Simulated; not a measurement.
Reactions of `OBC=NCS`.

Calculated with an electronic-structure code (gas phase, PBE0-D4/def2-TZVP geometries, no zero-point term in ΔE). CCSD(T)/CBS is the MP2 limit (def2-TZVPP, def2-QZVPP) plus CCSD(T) − MP2 in def2-TZVPP, frozen cores. This one scheme is used for every species. Double bonds are as drawn, so ΔE can hold a change between cis and trans. Functionals use def2-TZVPP. def2 core potentials past Kr. For Ga, Sn outer-core shells are correlated without core-valence functions, which leaves a few kJ/mol of doubt a bond. Scalar relativity is left out up to krypton. One conformer a species, not always the lowest. Close contacts that the SMILES don't draw, and that count in the energies: Ga···O 2.21 Å in `OB[NH][GaH2]`.

```csv
reaction,r2SCAN-D4 (kcal/mol),PBE0-D4 (kcal/mol)
`OB/C=N/CS` + `[OH][SnH3]` → `SC[O][SnH3]` + `N=CBO`,2.2,2.5
`OB/C=N/CS` + CH₃NH₂ → `NCCS` + `N=CBO`,-6.7,-7.1
`OB/C=N/CS` + `C=CS` → `C=CSBO` + `C=NCS`,-13.9,-14.0
`OB/C=N/CS` + `BC=C` → `BC(=C)BO` + `C=NCS`,-1.4,-1.8
`OB/C=N/CS` + `[NH2][GaH2]` → `OB[NH][GaH2]` + `C=NCS`,-21.0,-20.6
```

Task: Give the CCSD(T)/CBS values in the same order. (Estimate.)

Result: The calculation gave: 2.5, -8.0, -13.5, -1.6, -20.7 kcal/mol.

Largest T1 diagnostic: 0.014, for `[NH2][GaH2]`.

Wall-clock times of runs on species here (6 to 12 atoms): PBE0-D4/def2-TZVPP single point (13 runs), 0.45 to 4 s each on 2 to 4 threads; CCSD(T)/def2-QZVPP single point (3 runs), 34 s to 5.6 min each on 4 threads. They ran on various AMD EPYC, Arm Neoverse and Intel Xeon processors (where recorded). Some hosts were shared, and the program was a development build.
